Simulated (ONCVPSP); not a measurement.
Ra: ONCV pseudisation with PBE, fully relativistic reference atom.

- Element: Ra (Z = 88)
- Generator: ONCVPSP 4.0.1
- Type: optimised norm-conserving Vanderbilt (ONCV)
- Functional: PBE
- Relativity: fully relativistic
- Frozen core: [Xe] 4f14 5d10
- Valence charge: 10
- Reference configuration: 6s2 6p6 7s0.5 (charge +1.5)
- Partial waves: 6s+7s: rc 2.70 bohr, ncon 3, nbas 6, qcut 5.6 1/bohr, 2 projectors; 6p: rc 3.40 bohr, ncon 4, nbas 9, qcut 3.4 1/bohr, 2 projectors, debl 0.4 Ha; d scattering state at 0.35 Ha: rc 2.70 bohr, ncon 4, nbas 9, qcut 3.9 1/bohr, 3 projectors, debl 2 Ha
- Local potential: polynomial inside 1.75 bohr (lpopt 3, dvloc0 6 Ha)
- Core correction: Teter function, fcfact 2, rcfact 1.7

Open shells are filled in proportion to 2j + 1.

In the p channel the program set the typed energies aside and used -0.874, 0.050 Ha (j = l + 1/2; the other j can differ). In the d channel the program set the typed energies aside and used 0.050, 2.050, 4.050 Ha (j = l + 1/2; the other j can differ).

(1) Estimate the cutoffs (Ha) at which the residual kinetic energy of the hardest occupied pseudo-wave falls to 1 and 0.1 mHa per electron.

(2) What does a ghost test show?

(3) Tests: 6s2 6p6 7s2; 6s2 6p6 7s1; 6s2 6p6 7s0; 6s2 6p6 7s1 7p1. Which has the largest error in its energy relative to the reference configuration, and how large is it?

Results:

(1) 8.3 Ha and 10 Ha.

(2) No bound ghost flagged; GHOST(+) flagged for p1/2 at 26.7 eV.

(3) 6s2 6p6 7s2, with -16 meV (all-electron minus pseudo) on -9.89 eV.

Run time: the ONCVPSP run behind this needed 19 s of wall time on one thread (processor not recorded).
